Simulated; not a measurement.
# Nudged elastic band run: CH₅BOSi

input.yaml

```yaml
crystal:
  periodic: [false, false, false]
  atoms:
    - { symbol: B, position_ang: [-0.164348, 1.14526, -0.896842] }
    - { symbol: C, position_ang: [0.45551, -0.223536, -0.871484] }
    - { symbol: Si, position_ang: [0.264718, -1.09894, 0.59933] }
    - { symbol: O, position_ang: [-0.531948, -0.526617, 1.911474] }
    - { symbol: H, position_ang: [-0.109538, 1.873118, -1.864007] }
    - { symbol: H, position_ang: [-0.758722, 1.579862, 0.082045] }
    - { symbol: H, position_ang: [0.997343, -0.659226, -1.716777] }
    - { symbol: H, position_ang: [0.741895, -2.45205, 0.967113] }
    - { symbol: H, position_ang: [-0.8949, 0.362129, 1.789148] }
basis:
  gaussian: { orbitals: def2-SVP }
hamiltonian:
  xc: pbe0
neb:
  order_check: false
  images: 7
  f_tol: 0.03
  max_iterations: 60
  final_atoms:
    - { symbol: B, position_ang: [-0.21831312, 0.98130525, -0.73142878] }
    - { symbol: C, position_ang: [0.65071707, -0.20728586, -0.98356883] }
    - { symbol: Si, position_ang: [0.90385674, -1.60103064, 0.07464366] }
    - { symbol: O, position_ang: [-0.05044286, -0.75270563, 1.56405293] }
    - { symbol: H, position_ang: [-0.40948212, 1.89120498, -1.5070746] }
    - { symbol: H, position_ang: [-0.85637729, 1.14363163, 0.32573035] }
    - { symbol: H, position_ang: [1.15167475, -0.27839038, -1.96055841] }
    - { symbol: H, position_ang: [-0.71971869, -1.25958067, 2.04221884] }
    - { symbol: H, position_ang: [-0.45190447, 0.08285132, 1.17598486] }
  initial_path:
    images:
      - { positions_ang: [[-0.164348, 1.14526, -0.896842], [0.45551, -0.223536, -0.871484], [0.264718, -1.09894, 0.59933], [-0.531948, -0.526617, 1.911474], [-0.109538, 1.873118, -1.864007], [-0.758722, 1.579862, 0.082045], [0.997343, -0.659226, -1.716777], [0.741895, -2.45205, 0.967113], [-0.8949, 0.362129, 1.789148]] }
      - { positions_ang: [[-0.16498051, 1.16564017, -0.91795009], [0.45424572, -0.20438359, -0.89053673], [0.29846823, -1.13747098, 0.56082499], [-0.48339228, -0.61579024, 1.89310468], [-0.10304565, 1.87756603, -1.88467445], [-0.75487291, 1.60062911, 0.04960538], [0.99095634, -0.62262358, -1.7441061], [0.62803311, -2.323787, 1.10236334], [-0.86540205, 0.26022008, 1.83136899]] }
      - { positions_ang: [[-0.16561302, 1.18602033, -0.93905818], [0.45298144, -0.18523119, -0.90958946], [0.33221847, -1.17600196, 0.52231997], [-0.43483656, -0.70496349, 1.87473535], [-0.09655329, 1.88201406, -1.9053419], [-0.75102383, 1.62139623, 0.01716576], [0.98456968, -0.58602115, -1.7714352], [0.51417122, -2.19552399, 1.23761367], [-0.83590411, 0.15831116, 1.87358998]] }
      - { positions_ang: [[-0.16624553, 1.2064005, -0.96016626], [0.45171715, -0.16607878, -0.92864219], [0.3659687, -1.21453294, 0.48381496], [-0.38628084, -0.79413673, 1.85636603], [-0.09006094, 1.8864621, -1.92600936], [-0.74717474, 1.64216334, -0.01527385], [0.97818303, -0.54941873, -1.79876431], [0.40030933, -2.06726099, 1.37286401], [-0.80640616, 0.05640224, 1.91581097]] }
      - { positions_ang: [[-0.16687804, 1.22678066, -0.98127435], [0.45045287, -0.14692637, -0.94769492], [0.39971893, -1.25306392, 0.44530995], [-0.33772512, -0.88330998, 1.83799671], [-0.08356858, 1.89091013, -1.94667681], [-0.74332565, 1.66293046, -0.04771347], [0.97179637, -0.51281631, -1.82609341], [0.28644744, -1.93899799, 1.50811434], [-0.77690822, -0.04550668, 1.95803196]] }
      - { positions_ang: [[-0.17973681, 1.16541181, -0.91881296], [0.50051892, -0.16201624, -0.9566634], [0.52575339, -1.3400556, 0.35264337], [-0.26590455, -0.85065889, 1.76951076], [-0.16504697, 1.89098384, -1.83677626], [-0.77158856, 1.53310575, 0.04564748], [1.01676596, -0.45420982, -1.85970966], [0.03490591, -1.76914366, 1.64164047], [-0.69565728, -0.01341718, 1.76252019]] }
      - { positions_ang: [[-0.19259558, 1.10404296, -0.85635157], [0.55058497, -0.17710612, -0.96563188], [0.65178784, -1.42704728, 0.2599768], [-0.19408399, -0.81800781, 1.70102482], [-0.24652535, 1.89105756, -1.72687571], [-0.79985147, 1.40328104, 0.13900844], [1.06173556, -0.39560334, -1.89332591], [-0.21663563, -1.59928933, 1.77516659], [-0.61440635, 0.01867232, 1.56700841]] }
      - { positions_ang: [[-0.20545435, 1.0426741, -0.79389017], [0.60065102, -0.19219599, -0.97460035], [0.77782229, -1.51403896, 0.16731023], [-0.12226342, -0.78535672, 1.63253888], [-0.32800374, 1.89113127, -1.61697515], [-0.82811438, 1.27345634, 0.23236939], [1.10670516, -0.33699686, -1.92694216], [-0.46817716, -1.429435, 1.90869272], [-0.53315541, 0.05076182, 1.37149663]] }
      - { positions_ang: [[-0.21831312, 0.98130525, -0.73142878], [0.65071707, -0.20728586, -0.98356883], [0.90385674, -1.60103064, 0.07464366], [-0.05044286, -0.75270563, 1.56405293], [-0.40948212, 1.89120498, -1.5070746], [-0.85637729, 1.14363163, 0.32573035], [1.15167475, -0.27839038, -1.96055841], [-0.71971869, -1.25958067, 2.04221884], [-0.45190447, 0.08285132, 1.17598486]] }
```

Launched with:

```bash
$ dft run input.yaml --threads 2 --pin off --max-ram 3072MiB --backend cpu --events-out ev --progress --plain --runs-dir out
```

Output, in part (warnings, iteration lines, the closing report on the highest movable image, with atoms numbered from 0):

```
NEB end point (image 0): max|allowed force component| = 1.116e-2 eV/Å (the criterion of neb.relax_end_points is 1.000e-2)
NEB end point (image 8): max|allowed force component| = 9.006e-3 eV/Å (the criterion of neb.relax_end_points is 1.000e-2)
NEB iter   1: max|band force component| = 1.837e1 eV/Å  barrier→ = 4.4850 eV  barrier← = 3.1330 eV  Δτ_max = 0.1951 Å  (237 SCF iters)
NEB iter   2: max|band force component| = 3.533e0 eV/Å  barrier→ = 3.4315 eV  barrier← = 2.0795 eV  Δτ_max = 0.1973 Å  (212 SCF iters)
NEB iter   3: max|band force component| = 1.415e0 eV/Å  barrier→ = 2.9820 eV  barrier← = 1.6300 eV  Δτ_max = 0.2000 Å  (207 SCF iters)
NEB iter   4: max|band force component| = 1.286e0 eV/Å  barrier→ = 3.0188 eV  barrier← = 1.6668 eV  Δτ_max = 0.1926 Å  (207 SCF iters)
NEB iter   5: max|band force component| = 1.477e0 eV/Å  barrier→ = 3.1072 eV  barrier← = 1.7552 eV  Δτ_max = 0.0957 Å  (207 SCF iters)
NEB iter   6: max|band force component| = 6.674e-1 eV/Å  barrier→ = 3.0508 eV  barrier← = 1.6988 eV  Δτ_max = 0.1913 Å  (213 SCF iters)
NEB iter   7: max|band force component| = 9.401e-1 eV/Å  barrier→ = 3.0321 eV  barrier← = 1.6801 eV  Δτ_max = 0.0955 Å  (208 SCF iters)
NEB iter   8: max|band force component| = 5.717e-1 eV/Å  barrier→ = 2.9704 eV  barrier← = 1.6184 eV  Δτ_max = 0.0959 Å  (213 SCF iters)
NEB iter   9: max|band force component| = 1.375e0 eV/Å  barrier→ = 2.8426 eV  barrier← = 1.4906 eV  CI = image 4  Δτ_max = 0.0956 Å  (214 SCF iters)
NEB iter  10: max|band force component| = 6.833e-1 eV/Å  barrier→ = 2.9931 eV  barrier← = 1.6411 eV  CI = image 4  Δτ_max = 0.1165 Å  (211 SCF iters)
NEB iter  11: max|band force component| = 2.308e-1 eV/Å  barrier→ = 3.0105 eV  barrier← = 1.6585 eV  CI = image 4  Δτ_max = 0.0466 Å  (213 SCF iters)
NEB iter  12: max|band force component| = 2.624e-1 eV/Å  barrier→ = 3.0139 eV  barrier← = 1.6619 eV  CI = image 4  Δτ_max = 0.0234 Å  (215 SCF iters)
NEB iter  13: max|band force component| = 3.909e-2 eV/Å  barrier→ = 3.0103 eV  barrier← = 1.6583 eV  CI = image 4  Δτ_max = 0.0072 Å  (215 SCF iters)
NEB iter  14: max|band force component| = 2.084e-2 eV/Å  barrier→ = 3.0100 eV  barrier← = 1.6580 eV  CI = image 4  Δτ_max = 0.0000 Å  (359 SCF iters)
Total energy: -11702.69909499 eV, -430.0662593666 hartree
Atom 0 at    -0.132254     1.115655    -0.867370 Å, force     0.001069     0.001953     0.002685 eV/Å
Atom 1 at     0.550629    -0.208723    -1.067487 Å, force    -0.003766     0.001942    -0.014537 eV/Å
Atom 2 at     0.646909    -1.244265     0.324847 Å, force    -0.003284    -0.006568     0.007117 eV/Å
Atom 3 at    -0.184267    -0.587503     1.782600 Å, force     0.017837     0.021727     0.012738 eV/Å
Atom 4 at    -0.273171     1.908968    -1.773715 Å, force    -0.010728    -0.000183    -0.002292 eV/Å
Atom 5 at    -0.591946     1.444498     0.216659 Å, force     0.006052    -0.000451     0.003292 eV/Å
Atom 6 at     0.987745    -0.523932    -2.020360 Å, force     0.008826     0.001536     0.006288 eV/Å
Atom 7 at    -0.019005    -1.877975     1.686507 Å, force    -0.014502    -0.007812    -0.004716 eV/Å
Atom 8 at    -0.984630    -0.026722     1.718319 Å, force    -0.001504    -0.012144    -0.010575 eV/Å
Dipole moment:    -0.176767    -0.363640     0.348787 e Å
```

The run converged. Neighbouring images differ by up to 1.3 eV, so the band resolves the path poorly. A vibrational analysis at the climbing image gives one clearly imaginary mode, 1557i cm⁻¹: a first-order saddle point. The orbitals stay closed-shell, which can raise the energy where a bond breaks towards radicals; this wasn't checked here.

Final band (atoms are numbered from 1 in the order of the input):

```
image  path coordinate (Å)  energy (eV)  Si3–H8 (Å)  O4–H8 (Å)
    0                 0.00         0.00        1.48       2.49
    1                 0.42         0.14        1.48       2.34
    2                 0.84         0.76        1.48       2.07
    3                 1.25         2.01        1.52       1.71
    4                 1.67         3.01        1.64       1.30
    5                 2.13         2.04        2.01       1.00
    6                 2.58         1.57        2.42       0.97
    7                 3.04         1.42        2.56       0.97
    8                 3.49         1.35        2.57       0.97
```

Time of the run: 3.1 min on 2 threads of Intel(R) Xeon(R) Platinum 8488C (Sapphire Rapids), on a shared host, peak memory 0.17 GiB.
